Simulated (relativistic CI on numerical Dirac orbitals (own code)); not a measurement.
Radial Dirac CI calculation of Lr II.

Command:

```sh
python run_levels.py task.json out
```

Input:

```
atom Lr  Z=103  charge=1  electrons=102
nucleus A=266  rms_radius_fm=5.9465
hamiltonian dirac-coulomb  breit=on  qed=on  c_scale=1
orbitals kli  potential=per-configuration
slater_scale 1
correlation none
mixing on
grid step=0.0125 r_max=161.8
scf mixing=0.9 start=green max_iterations=150 tolerance=2e-08 node_fill=0.05
configurations
  [Rn] 5f14 7s2
end
```

Output:

```
SCF 1: [Rn] 5f14 7s2
 iter      energy (Ha)   residual   last orbital (Ha)
    1    -37660.722739   2.71e+00     -0.88955
    2    -37570.504397   6.87e+00     -0.35955
    3    -37703.821116   6.31e-01     -1.31689
    4    -37705.709341   8.65e-01     -0.95769
    5    -37706.540154   4.64e-01     -0.82999
    6    -37706.583122   4.03e-01     -0.77249
    7    -37706.696140   2.30e-02     -0.51166
    8    -37706.681928   8.95e-02     -0.44595
    9    -37706.698694   4.30e-02     -0.50973
   10    -37706.697011   3.68e-03     -0.48906
   11    -37706.696702   4.55e-04     -0.48772
   12    -37706.696648   2.25e-05     -0.48758
   13    -37706.696650   1.06e-06     -0.48758
   14    -37706.696650   2.75e-07     -0.48758
   15    -37706.696650   3.67e-09     -0.48758
orbital energies (Ha): 5d3/2 -6.4996  5d5/2 -5.8747  5f5/2 -0.8412  5f7/2 -0.7453  6s -2.9370  6p1/2 -1.9807  6p3/2 -1.2969  7s -0.4876
configuration averages (Ha): Dirac-Coulomb, Breit, QED
  7s2                         -37706.696650   57.320532   41.202614
levels: no., configuration, term, J, E (cm-1), weight
   1 7s2                    1S   0                0.0  1.00
lowest total energy -37608.173504 Ha
end: converged
```

Against the reference input this run has: SCF mixing 0.9. The reference run ends at -37608.173504 Ha with Breit and QED terms. The change (SCF mixing 0.9) leaves the energy and the levels as they were.
